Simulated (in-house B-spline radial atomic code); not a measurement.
RPA and G0W0 on TPSS: the livermorium ion Lv⁴⁺

Configuration [Rn] 5f14 6d10 7s2, mean-field start TPSS. Computed with an all-electron radial atomic-structure program (B-spline basis): all electrons, scalar-relativistic (spin-free one-electron X2C), finite nucleus, each spin shell either full or empty, empty states to l = 9 with an (l + 1/2)⁻⁴ tail; G0W0 by contour deformation at full frequency.

The configuration is carried over from the isoelectronic series.

Without the two-electron picture change, the correlation of inner shells comes somewhat too large for so heavy an element.

Command:
```bash
python run_gw.py task.json out
```
Settings (radii: box in bohr, nucleus in fm):
```
Z                        116
electrons                112
configuration            [Rn] 5f14 6d10 7s2
hamiltonian              x2c
method                   tpss,tpss
lmax                     9
rms_radius               6.12259
spin_polarised           False
box_radius               11.96
intervals                66
ion_configuration        [Rn] 5f14 6d10 7s1
```

Run time, properties included: 12 s on 1 thread of AMD EPYC 9R45 96-Core Processor, on a shared host.

Energies (hartree):

```tsv
term	value
mean-field total	-51790.21189
Hartree-Fock functional on these orbitals	-51774.23802
direct second order	-12.693
second-order exchange	3.0246
SOSEX correction	2.8716
```

(1) What is the RPA correlation energy, and what remains with SOSEX?

Quasi-particle levels (eV):

```
level  occupied  mean field  Σx - vxc     Σc  QP weight    G0W0
   7s       yes      -56.61     -4.45      ?          ?       ?
   6d       yes      -63.37     -7.59  -0.41      0.946  -71.38
   7p        no      -36.62      5.02  -1.46      0.971  -33.06
```

G0W0 = mean field + (Σx - vxc) + Σc, with Σc (partial-wave tail included) taken at the quasi-particle energy. Only the outer levels were computed. Levels of low weight are left out.

(2) Where does G0W0 put 7s?

(3) What does it cost to remove one electron (to [Rn] 5f14 6d10 7s1) by differences of total energies, each species on its own start (correlation terms add to the Hartree-Fock functional)?

Answers

(1) RPA gives -11.215 hartree (-2.72 eV per electron); RPA + SOSEX gives -8.3439, and the second-order doubles -9.6688 hartree (no singles). RPA lacks exchange-type terms and so overcorrelates at short range.

(2) At -63.06 eV, with Σc = -2.01 eV and a quasi-particle weight of 0.962.

(3) TPSS 62.15 eV, Hartree-Fock functional 60.45 eV, + RPA 62.89 eV, + RPA + SOSEX 62.44 eV, + second order 64.16 eV.
